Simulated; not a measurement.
Results of a calculation; reference values are marked as such.
Ac55+, 34 electrons, occupied as [Ar] 3d10 4s2 4p4 (the NIST ground configuration).

Code: a radial shooting solver on a logarithmic mesh with Libxc functionals. Model: scalar-relativistic Kohn-Sham, PBE, spin-polarised, spherical densities, finite nucleus; open shells are filled with parallel spins first (spin-orbit coupling, left out, can overturn this in heavy ions); Fermi nuclear charge, rms radius 5.6697 fm.

Energy parts (hartree):
| part | energy |
|---|---|
| total | -23324.4402 |
| kinetic | 27401.7132 |
| electron-nucleus | -54546.1363 |
| Hartree | 4141.6818 |
| exchange-correlation | -321.6989 |

Orbitals (lengths in bohr, moments of r in powers of bohr):
orbital,occ.,eigenvalue (hartree),<r^4>,<1/r>,<r^2>
1s up,1,-4045.700,2.334e-07,115.7,0.0002873
1s down,1,-4045.598,2.334e-07,115.7,0.0002873
2s up,1,-838.8247,0.00003225,27.28,0.004298
2s down,1,-838.7692,0.00003224,27.28,0.004298
2p up,3,-723.0397,0.00002836,23.19,0.003776
2p down,3,-722.9549,0.00002836,23.19,0.003776
3s up,1,-288.9165,0.001069,10.25,0.02677
3s down,1,-288.8314,0.001068,10.25,0.02676
3p up,3,-256.1721,0.001214,9.094,0.02805
3p down,3,-256.0755,0.001212,9.095,0.02803
3d up,5,-227.3989,0.0008996,8.468,0.02298
3d down,5,-227.3085,0.0008976,8.469,0.02296
4s up,1,-139.2230,0.01499,4.994,0.1041
4s down,1,-138.7961,0.01501,4.997,0.1041
4p up,3,-126.9720,0.01792,4.554,0.1131
4p down,1,-126.5449,0.01797,4.554,0.1132

The highest occupied level is 4p down at -3443.5 eV. For comparison, the ionisation energy in NIST's Atomic Spectra Database is 3409 eV (theoretical). In exact Kohn-Sham theory the highest level is minus the ionisation energy, but local and semilocal functionals leave it too shallow, through self-interaction and a potential that decays too fast; potentials with the right tail come closer. The density falls to 0.001 e/bohr^3 at r = 0.81 bohr. The electron density at the nucleus is 5.317e+06 e/bohr^3 (large components only). Summed over all electrons, <r^2> = 1.144 bohr^2, which gives a Langevin (diamagnetic) susceptibility term of -0.906 x 10^-6 cm^3/mol.

Cost: the run behind this took 0.16 s on one thread (processor not recorded).
